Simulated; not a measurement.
Reactions of CH$_{4}$F$_{2}$OSi, SMILES `O[SiH](F)CF`.

Computed with an electronic-structure code on PBE0-D4/def2-TZVP structures; ΔE is electronic, products minus reactants. CCSD(T)/CBS adds triple-zeta CCSD(T) − MP2 to the extrapolated MP2 energy (def2 sets, frozen cores). This one scheme is used for every species. Double bonds are as drawn, so ΔE can hold a change between cis and trans. Functionals use def2-TZVPP. Open shells (•) are unrestricted, without spin–orbit coupling. For Ga, Ge outer-core shells are correlated without core-valence functions, which leaves a few kJ/mol of doubt a bond. Scalar relativity is left out up to krypton. One conformer a species, not always the lowest.

| reaction | PBE-D4 (kcal/mol) |
| --- | --- |
| `O[SiH](F)CF` + H₂S → `O[SiH](S)CF` + H–F | 17.3 |
| `O[SiH](F)CF` + `[CH3][Ge][NH2]` → `N[Si](O)(F)CF` + `[CH3][GeH]` | 3.9 |
| `O[SiH](F)CF` + `[AlH3]` → `FC[SiH](F)[AlH2]` + H₂O | 24.5 |
| `O[SiH](F)CF` → `C[Si](O)(F)F` | -64.6 |
| `O[SiH](F)CF` + `C/N=C(/O)C=O` → `O=C[SiH](O)CF` + `C/N=C(/O)F` | 42.9 |
| `O[SiH](F)CF` + H₂ → `O[SiH2]F` + fluoromethane | -6.4 |
| `O[SiH](F)CF` + H₂ → `FC[SiH2]F` + H₂O | 22.1 |
| `O[SiH](F)CF` + NH₃ → `N[SiH](F)CF` + H₂O | 9.2 |
| `O[SiH](F)CF` + `[CH3][GaH][NH2]` → `[CH3][GaH][NH]CF` + `O[SiH2]F` | 3.3 |
| `O[SiH](F)CF` → `[CH2]F`• + `O[SiH]F`• | 86.0 |

(1) Give the CCSD(T)/CBS values in the same order. (An estimate is asked.)

Largest T1 diagnostic: 0.015, for `[CH2]F`•.

Results:

(1) The calculation gave: 20.1, 2.6, 29.7, -69.5, 48.2, -8.2, 23.1, 9.6, 3.8, 92.6 kcal/mol.

Wall-clock times of runs on species here (2 to 12 atoms): PBE-D4/def2-TZVPP single point (24 runs), 0.1 to 3.6 s each; PBE0-D4/def2-TZVP vibrational analysis (21 runs), 0.15 s to 2.3 min each. They ran on 2 to 4 threads of various AMD EPYC, Arm Neoverse and Intel Xeon processors (where recorded). Some hosts were shared with other jobs. The program was a development build.
